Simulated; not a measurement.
A set of 12 reactions (group exchange), with CCSD(T)/CBS values in kJ/mol:

```
                                                                              reaction     ΔE
                                    `NC[CH2][ZnH]` + `C#CBN` → `C#C[BH][ZnH]` + `NCCN`  221.3
                             `CCB(CC)CC` + `[SiH3][SbH2]` → `CC[SiH2][SbH2]` + `CCBCC`    5.4
                        `Cl[SiH2][SnH3]` + `BCC(F)Br` → `B[SiH](Cl)[SnH3]` + `CC(F)Br`   10.7
                                                 `C#CCBCC` + `BCI` → `BCBCC#C` + `CCI`    3.0
                             `N[SiH]([SiH3])[SeH]` + CH₄ → `C[SiH]([SiH3])[SeH]` + NH₃   49.0
                      `N#[C][AlH][OH]` + `c1cc[nH]c1` → `N#Cc1ccc[nH]1` + `[OH][AlH2]`   72.6
`[SeH][SiH]1[NH][AlH]1` + `Cl[CH2][GeH3]` → `Cl[CH2][GeH2][SeH]` + `[NH]1[AlH][SiH2]1`   19.5
                     `[NH2][Ga]([F])[SH]` + `F[SiH3]` → `[NH2][Ga]([SH])[SiH2]F` + H–F   68.9
                                            `ClB1O[SiH2]1` + CH₄ → `CB1O[SiH2]1` + HCl   74.2
                       `O=[CH][GeH2][SeH]` + `C1=NC1` → `[SeH]C1=NC1` + `O=[CH][GeH3]`   83.7
                             `ClBC1C[SiH2]1` + `C=C=CC` → `C=C=C(C)BCl` + `C1C[SiH2]1`   18.7
            `[F][Ge]([F])([Cl])[SeH]` + `C=CCN` → `C=CC(N)[SeH]` + `[F][GeH]([F])[Cl]`   82.8
```

Computed with an electronic-structure code on PBE0-D4/def2-TZVP structures; ΔE is electronic, products minus reactants. CCSD(T)/CBS adds triple-zeta CCSD(T) − MP2 to the extrapolated MP2 energy (def2 sets, frozen cores). This one scheme is used for every species. Functionals use def2-TZVPP. B3LYP here is the variant with VWN-RPA as its local correlation; programs differ in this. def2 core potentials past Kr. For Br, Ga, Ge, I, Sb, Se, Sn outer-core shells are correlated without core-valence functions, which leaves a few kJ/mol of doubt a bond. Scalar relativity is left out up to krypton. One conformer a species, not always the lowest. Close contacts that the SMILES don't draw, and that count in the energies: Zn···N 2.48 Å in `NC[CH2][ZnH]`; I···B 2.50 Å in `BCI`.

Give the mean, mean absolute and largest difference (level minus CCSD(T)/CBS, kJ/mol) for: PBE-D4, PBE0-D4, B3LYP-D4, ωB97X-V, ωB97M-V, B2PLYP, PBE, B3LYP, MP2/def2-TZVPP, SCS-MP2/def2-TZVPP, CCSD/def2-TZVPP, HF/def2-QZVPP, MP2/def2-QZVPP, SCS-MP2/def2-QZVPP. (Best estimate.)

The calculation gave: 
```json
{"level": "PBE-D4", "mean": "-9.8", "mean absolute": "10.6", "largest": "-32.4"}
{"level": "PBE0-D4", "mean": "-5.9", "mean absolute": "6.7", "largest": "-22.6"}
{"level": "B3LYP-D4", "mean": "-1.6", "mean absolute": "4.5", "largest": "-14.7"}
{"level": "ωB97X-V", "mean": "0.3", "mean absolute": "5.1", "largest": "14.4"}
{"level": "ωB97M-V", "mean": "0.2", "mean absolute": "2.8", "largest": "7.9"}
{"level": "B2PLYP", "mean": "0.9", "mean absolute": "5.0", "largest": "14.4"}
{"level": "PBE", "mean": "-8.9", "mean absolute": "10.0", "largest": "-29.6"}
{"level": "B3LYP", "mean": "-0.1", "mean absolute": "6.7", "largest": "12.3"}
{"level": "MP2/def2-TZVPP", "mean": "0.2", "mean absolute": "5.0", "largest": "11.9"}
{"level": "SCS-MP2/def2-TZVPP", "mean": "2.4", "mean absolute": "5.8", "largest": "18.3"}
{"level": "CCSD/def2-TZVPP", "mean": "2.3", "mean absolute": "4.2", "largest": "12.9"}
{"level": "HF/def2-QZVPP", "mean": "13.5", "mean absolute": "20.2", "largest": "69.2"}
{"level": "MP2/def2-QZVPP", "mean": "0.3", "mean absolute": "4.0", "largest": "11.1"}
{"level": "SCS-MP2/def2-QZVPP", "mean": "2.6", "mean absolute": "5.0", "largest": "15.6"}
```

The largest T1 diagnostic in the set is 0.016, for `C#C[BH][ZnH]` (customary mark 0.02).

CCSD(T)/CBS is a level of theory with its own doubt, and the functionals carry their triple-zeta basis error, so these figures describe this set and don't rank the functionals.

Wall-clock times of runs on species here (2 to 22 atoms): PBE-D4/def2-TZVPP single point (47 runs), 0.2 to 16 s each on 2 to 4 threads, plus one NVIDIA H100 GPU for one of the runs; B3LYP-D4/def2-TZVPP single point (47 runs), 0.25 to 26 s each on 2 to 4 threads, plus one NVIDIA H100 GPU for one of the runs; B97M-V/def2-TZVPP single point (38 runs), 0.45 to 24 s each on 2 to 4 threads, plus one NVIDIA H100 GPU for one of the runs; wB97M-V/def2-TZVPP single point (47 runs), 0.55 to 45 s each on 2 to 4 threads, plus one NVIDIA H100 GPU for one of the runs; PBE0-D4/def2-TZVP relaxation (47 runs), 0.65 s to 7 min each on 2 to 4 threads, plus one NVIDIA H100 GPU for one of the runs; PBE0-D4/def2-TZVP vibrational analysis (37 runs), 1.2 s to 6.5 min each on 2 to 4 threads. They ran on various AMD EPYC, Arm Neoverse and Intel Xeon processors (where recorded). Some hosts and some GPUs were shared, so the times are rough. The program was a development build.
